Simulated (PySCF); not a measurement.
Al₂H₆O₆, neutral, multiplicity 1. Atoms are numbered in the order given.

```xyz
14

Al    -0.0284    -1.4068     0.0000
Al    -0.0153     1.4318     0.0000
O     -0.1531     0.0044    -1.1917
H      0.0919     0.0009    -2.1221
O      1.5549    -2.0560     0.0000
H      1.7154    -3.0033     0.0000
O     -1.3227    -2.5216     0.0000
H     -2.2603    -2.3180     0.0000
O     -0.1531     0.0044     1.1917
H      0.0919     0.0009     2.1221
O      1.5154     2.1864     0.0000
H      2.3505     1.7126     0.0000
O     -1.3359     2.5090     0.0000
H     -2.2642     2.2692     0.0000
```

Geometry optimised at B3LYP-D3(BJ)/def2-SVP. A frequency run showed that this geometry is not a minimum. The isomer is the one that the SMILES or the coordinates give; other isomers of the formula were not compared. The values are those of a single conformer.

Level of theory: PySCF with B3LYP-D3(BJ)/def2-SVP.

Frequencies are harmonic and unscaled.

Computed harmonic wavenumbers and intensities:
| mode | ν (cm⁻¹) | IR (km/mol) | moving atoms (share of kinetic energy) |
|---|---|---|---|
| 1 | 50i | 7.9 | H 79 %, O 21 % |
| 2 | 44 | 2.0 | O 89 %, H 10 % |
| 3 | 90 | 0.5 | O 71 %, H 29 % |
| 4 | 125 | 46.4 | H 59 %, O 41 % |
| 5 | 178 | 22.6 | O 80 %, H 16 % |
| 6 | 190 | 4.7 | H 69 %, O 29 % |
| 7 | 197 | 15.9 | O 54 %, Al 33 %, H 13 % |
| 8 | 209 | 48.0 | O 72 %, Al 15 %, H 13 % |
| 9 | 239 | 18.7 | O 67 %, H 18 %, Al 15 % |
| 10 | 256 | 74.2 | Al 42 %, O 35 %, H 23 % |
| 11 | 260 | 155.9 | H 74 %, O 13 %, Al 13 % |
| 12 | 278 | 139.5 | H 90 %, O 10 % |
| 13 | 281 | 29.5 | H 67 %, O 25 %, Al 8 % |
| 14 | 336 | 44.2 | H 50 %, O 50 % |
| 15 | 343 | 114.1 | O 58 %, H 21 %, Al 21 % |
| 16 | 396 | 196.2 | O 37 %, H 33 %, Al 31 % |
| 17 | 510 | 0.1 | O 66 %, Al 23 %, H 11 % |
| 18 | 518 | 183.8 | H 74 %, O 25 % |
| 19 | 547 | 142.3 | H 63 %, O 36 % |
| 20 | 570 | 17.6 | O 46 %, H 46 % |
| 21 | 594 | 220.9 | H 63 %, O 28 %, Al 9 % |
| 22 | 626 | 167.1 | H 69 %, O 30 % |
| 23 | 635 | 238.0 | Al 48 %, O 48 % |
| 24 | 641 | 5.1 | O 85 %, H 14 % |
| 25 | 782 | 41.3 | O 52 %, H 24 %, Al 24 % |
| 26 | 832 | 0.1 | H 82 %, O 17 % |
| 27 | 836 | 0.7 | O 49 %, Al 43 % |
| 28 | 882 | 646.3 | H 60 %, O 27 %, Al 14 % |
| 29 | 922 | 64.8 | Al 48 %, O 43 %, H 8 % |
| 30 | 945 | 249.5 | Al 51 %, O 41 %, H 8 % |
| 31 | 3918 | 9.6 | H 94 % |
| 32 | 3919 | 293.7 | H 94 % |
| 33 | 3929 | 75.2 | H 94 % |
| 34 | 3935 | 78.3 | H 94 % |
| 35 | 3946 | 52.5 | H 94 % |
| 36 | 3955 | 75.9 | H 94 % |
